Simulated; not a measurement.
Reactions of BFH5NOSSi (`O[SiH](F)NBS`).

Gas-phase electronic energies from the program, PBE0-D4/def2-TZVP geometries. CBS: MP2 limit from def2 TZ/QZ plus the TZ coupled-cluster correction, frozen cores. This one scheme is used for every species, atoms too. DFT in def2-TZVPP. B3LYP here is the variant with VWN-RPA as its local correlation; programs differ in this. Open shells (•) are unrestricted, without spin–orbit coupling. Spin–orbit coupling would lower the free atoms: a little for B, F, O, S, Si. Bonds to Se are less sure, by a few kJ/mol each and by 10 to 20 or more in all where they break to atoms, as the def2 sets lack core-valence functions. Scalar relativity is left out up to krypton. Each species was taken in one conformer, which may not be the lowest.

| reaction | MP2/CBS(def2) (eV) | HF/CBS(def2) (eV) | B3LYP-D4 (eV) |
| --- | --- | --- | --- |
| `O[SiH](F)NBS` + H–F → `FBS` + `N[SiH](O)F` | -0.13 | -0.40 | -0.24 |
| `O[SiH](F)NBS` + CH₃NH₂ → `CNBS` + `N[SiH](O)F` | -0.18 | -0.14 | -0.16 |
| `O[SiH](F)NBS` + `C[SiH2]F` → `O[SiH](F)[SiH2]F` + `CNBS` | 1.95 | 1.92 | 1.74 |
| `O[SiH](F)NBS` → `BS[Si](N)(O)F` | 0.51 | 0.65 | 0.56 |
| `O[SiH](F)NBS` + `CO[SiH2]Cl` → `O[SiH](F)O[SiH2]Cl` + `CNBS` | -0.99 | -0.99 | -0.94 |
| `O[SiH](F)NBS` → B• + F• + 5 H• + N• + O• + S• + Si• | 45.24 | 32.07 | 43.98 |
| `O[SiH](F)NBS` + `[SiH3][SiH2][SeH]` → `SB[SiH2][SeH]` + `O[SiH](F)N[SiH3]` | 0.64 | 0.69 | 0.72 |
| `O[SiH](F)NBS` + H₂S → `O[SiH](F)S` + `NBS` | 0.01 | 0.12 | 0.03 |
| `O[SiH](F)NBS` + `CN[SiH2]O` → `CN([SiH2]O)[SiH](O)F` + `NBS` | -0.13 | -0.01 | -0.13 |
| `O[SiH](F)NBS` + `O[SiH2]F` → `F[SiH2]OBS` + `N[SiH](O)F` | -0.07 | -0.19 | -0.12 |

Give the CCSD(T)/CBS values in the same order. (An estimate is asked.)

The calculation gave: -0.18, -0.17, 1.84, 0.53, -0.96, 44.11, 0.66, 0.04, -0.12, -0.09 eV.

Largest T1 diagnostic: 0.014, for B•.

Wall-clock times of runs on species here (2 to 15 atoms): PBE0-D4/def2-TZVPP single point (21 runs), 0.15 to 7.5 s each on 2 to 4 threads, plus one NVIDIA H100 GPU for one of the runs; PBE0-D4/def2-TZVP vibrational analysis (18 runs), 1.2 s to 3.4 min each on 2 to 4 threads. They ran on various AMD EPYC, Arm Neoverse and Intel Xeon processors (where recorded). Some hosts and some GPUs were shared with other jobs. The program was a development build.
